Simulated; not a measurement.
Geometry (Å), basis aug-cc-pV(D+d)Z:
```xyz
10

C     -1.40201    -0.06372    -0.07885
C     -0.83433    -1.40913    -0.05532
C      0.49524    -1.42546     0.01898
C      1.29915    -0.11274     0.07201
S      0.10259     1.25806     0.01345
H     -1.94183     0.17935    -0.99730
H     -2.04110     0.16848     0.77655
H      1.09880    -2.33586     0.04717
H      1.89794    -0.04272     0.98913
H      1.99647    -0.03193    -0.77166
```

Output of a run of the program:

```
WARN dft: RAYON_NUM_THREADS=4 ignored (pool sized by the plan → 4); use --threads N
Functional definition: HF
integrals: 0.62 GiB planned
1686 factors; integrals over basis functions are off by at most 7.3e-4 eV
mean field: 0.92 GiB planned
mean field evaluation 1: about -15013.6963 eV, gradient 2.8e1 eV
mean field evaluation 2: about -15013.7052 eV, gradient 2.8e1 eV
mean field evaluation 4: about -15016.4991 eV, gradient 5.3e0 eV
mean field evaluation 8: about -15016.6219 eV, gradient 1.8e-1 eV
mean field evaluation 16: about -15016.5993 eV, gradient 1.2e0 eV
mean field -15016.62224267 eV, -551.8506887859 hartree, gradient 2.0e-6 eV, S^2 0.000000; 0 other end points of the search recorded, 0 dependent functions left out
9 core orbitals not correlated
reference -15016.62224267 eV, -551.8506887859 hartree; 14, 14 occupied and 146, 146 virtual orbitals, 1686 factors
densities: 3.52 GiB planned
second order -19.71303592 eV of doubles, -0.00000000 eV of singles
coupled cluster: 1.82 GiB planned
cycle   1  -20.13993285 eV  change   -4.3e-1 eV  update   1.3e-1
cycle   2  -20.72584825 eV  change   -5.9e-1 eV  update   4.0e-2
cycle   3  -20.88503054 eV  change   -1.6e-1 eV  update   2.7e-2
cycle   4  -20.88893032 eV  change   -3.9e-3 eV  update   1.0e-2
cycle   5  -20.88343681 eV  change    5.5e-3 eV  update   6.9e-3
cycle   6  -20.88459542 eV  change   -1.2e-3 eV  update   3.0e-3
cycle   7  -20.88452603 eV  change    6.9e-5 eV  update   1.3e-3
cycle   8  -20.88415057 eV  change    3.8e-4 eV  update   5.4e-4
cycle   9  -20.88421769 eV  change   -6.7e-5 eV  update   2.1e-4
cycle  10  -20.88434215 eV  change   -1.2e-4 eV  update   9.2e-5
cycle  11  -20.88423889 eV  change    1.0e-4 eV  update   4.5e-5
cycle  12  -20.88424776 eV  change   -8.9e-6 eV  update   1.8e-5
cycle  13  -20.88425339 eV  change   -5.6e-6 eV  update   8.5e-6
cycle  14  -20.88425646 eV  change   -3.1e-6 eV  update   3.6e-6
perturbative correction -1.00647070 eV, -0.0369871160 hartree
the calculation of the forces begins
Total energy: -15038.51296983 eV, -552.6551581709 hartree
Atom 0 at    -1.402008    -0.063721    -0.078846 Å, force    -0.010683     0.653658     0.003408 eV/Å
Atom 1 at    -0.834334    -1.409132    -0.055323 Å, force    -1.343532    -0.758245    -0.079829 eV/Å
Atom 2 at     0.495245    -1.425463     0.018979 Å, force     1.298791    -0.070456     0.072247 eV/Å
Atom 3 at     1.299153    -0.112737     0.072009 Å, force     0.001369     0.146599     0.000975 eV/Å
Atom 4 at     0.102587     1.258062     0.013450 Å, force    -0.184295     0.213469    -0.009005 eV/Å
Atom 5 at    -1.941834     0.179352    -0.997296 Å, force    -0.206850     0.095292    -0.418608 eV/Å
Atom 6 at    -2.041097     0.168483     0.776546 Å, force    -0.252326     0.090312     0.394050 eV/Å
Atom 7 at     1.098800    -2.335858     0.047174 Å, force     0.246930    -0.394499     0.011401 eV/Å
Atom 8 at     1.897940    -0.042718     0.989127 Å, force     0.203858     0.009587     0.395810 eV/Å
Atom 9 at     1.996472    -0.031929    -0.771657 Å, force     0.246737     0.014283    -0.370449 eV/Å
Dipole moment:     0.429737     0.505450     0.027145 e Å
```

### Question
Write an input that produces this run.

### Answer
One answer among several that fit: 
```yaml
crystal:
  periodic: [false, false, false]
  atoms:
    - {symbol: C, position_ang: [-1.40200846, -0.06372100, -0.07884553]}
    - {symbol: C, position_ang: [-0.83433440, -1.40913212, -0.05532326]}
    - {symbol: C, position_ang: [0.49524471, -1.42546253, 0.01897867]}
    - {symbol: C, position_ang: [1.29915314, -0.11273744, 0.07200857]}
    - {symbol: S, position_ang: [0.10258685, 1.25806178, 0.01344965]}
    - {symbol: H, position_ang: [-1.94183446, 0.17935240, -0.99729568]}
    - {symbol: H, position_ang: [-2.04109697, 0.16848289, 0.77654600]}
    - {symbol: H, position_ang: [1.09880002, -2.33585798, 0.04717445]}
    - {symbol: H, position_ang: [1.89794005, -0.04271835, 0.98912731]}
    - {symbol: H, position_ang: [1.99647189, -0.03192885, -0.77165710]}
basis:
  gaussian:
    orbitals: aug-cc-pV_D+d_Z.json
total_charge: -1
magnetization: {spin_polarized: false}
correlation: {method: ccsd_t, electrons: outside_noble_gas}
output: {forces: true}
``` A basis named .json is the Basis Set Exchange file of that set.

Keys are those of the program.
